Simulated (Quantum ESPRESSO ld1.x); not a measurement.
Species: Md65+. Configuration: [Kr]. Calculated with ld1.x of Quantum ESPRESSO 7.5: Dirac Kohn-Sham, relativistic LDA (MacDonald-Vosko exchange, VWN5 correlation), spin-unpolarised, spherical densities, point nucleus.

Radial electron density D(r) = 4 pi r^2 rho(r):

```
   r/bohr * D(r) (the largest magnitude, 197, reaches the edge; | marks zero)
 0.001624 |                  *
 0.001831 |                    *
 0.002064 |                       *
 0.002327 |                         *
 0.002603 |                            *
 0.002935 |                               *
 0.003309 |                                  *
 0.003731 |                                    *
 0.004207 |                                       *
 0.004705 |                                         *
 0.005305 |                                           *
 0.005981 |                                            *
 0.006744 |                                             *
 0.007604 |                                             *
 0.008505 |                                             *
 0.009589 |                                            *
  0.01081 |                                          *
  0.01219 |                                         *
  0.01374 |                                        *
  0.01537 |                                       *
  0.01733 |                                       *
  0.01954 |                                         *
  0.02204 |                                           *
  0.02484 |                                               *
  0.02801 |                                                  *
  0.03133 |                                                     *
  0.03533 |                                                      *
  0.03983 |                                                     *
  0.04491 |                                                  *
  0.05063 |                                              *
  0.05664 |                                           *
  0.06386 |                                         *
    0.072 |                                         *
  0.08118 |                                            *
  0.09153 |                                                *
   0.1024 |                                                 *
   0.1154 |                                                *
   0.1301 |                                          *
   0.1467 |                                 *
   0.1654 |                        *
   0.1851 |                  *
   0.2086 |               *
   0.2352 |              *
   0.2652 |            *
   0.2991 |          *
   0.3372 |      *
   0.3771 |   *
   0.4252 | *
   0.4794 |*
   0.5406 *
   0.6095 *
   0.6817 *
   0.7686 *
```

D(r) has 3 maxima, at r = 0.00731, 0.0359, 0.103 bohr, and minima at 0.0157, 0.0665 bohr, inside which lie 2.12, 10.79 electrons.

Cost: the calculation behind this took 0.75 s of wall time on one thread of Intel Xeon at 2.6 GHz. The host was shared, so the time is rough.
